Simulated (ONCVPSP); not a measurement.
**Configuration tests for uranium (ONCV)**

* Element: U (Z = 92)
* Generator: ONCVPSP 4.0.1
* Type: optimised norm-conserving Vanderbilt (ONCV)
* Functional: PBE
* Relativity: scalar-relativistic
* Frozen core: [Xe] 4f14 5d10
* Valence charge: 14
* Reference configuration: 5f2 6s2 6p6 6d2 7s2
* Partial waves: 6s+7s: rc 2.65 bohr, ncon 4, nbas 7, qcut 5.1 1/bohr, 2 projectors; 6p: rc 2.80 bohr, ncon 4, nbas 8, qcut 6.2 1/bohr, 3 projectors, debl 3.2 Ha; 6d: rc 3.60 bohr, ncon 4, nbas 8, qcut 4.5 1/bohr, 2 projectors, debl 3.2 Ha; 5f: rc 1.50 bohr, ncon 4, nbas 8, qcut 9.4 1/bohr, 2 projectors, debl 2 Ha
* Local potential: polynomial inside 1.40 bohr (lpopt 5, dvloc0 3 Ha)
* Core correction: Teter function, fcfact 6, rcfact 1.35

Energies are relative to the spin-unpolarised reference configuration 5f2 6s2 6p6 6d2 7s2; without spin polarisation the order of configurations can differ from experiment.

```csv
valence configuration,charge,ΔE all-electron (eV),error AE − PS (meV)
5f3 6s2 6p6 6d1 7s2,0,-2.155,-94
5f3 6s2 6p6 6d1 7s1,+1,4.552,-64
5f3 6s2 6p6 6d1 7s0,+2,16.600,-45
5f3 6s1 6p6 6d1 7s2,+1,50.664,-32
```

Note: ghosts flagged at negative energy: s at -12.6 eV; GHOST(+) flagged for p at 204.3 eV. A true bound ghost makes a file unfit for plane-wave use.

The ONCVPSP run behind this took 7.6 s of wall time on one thread (processor not recorded).
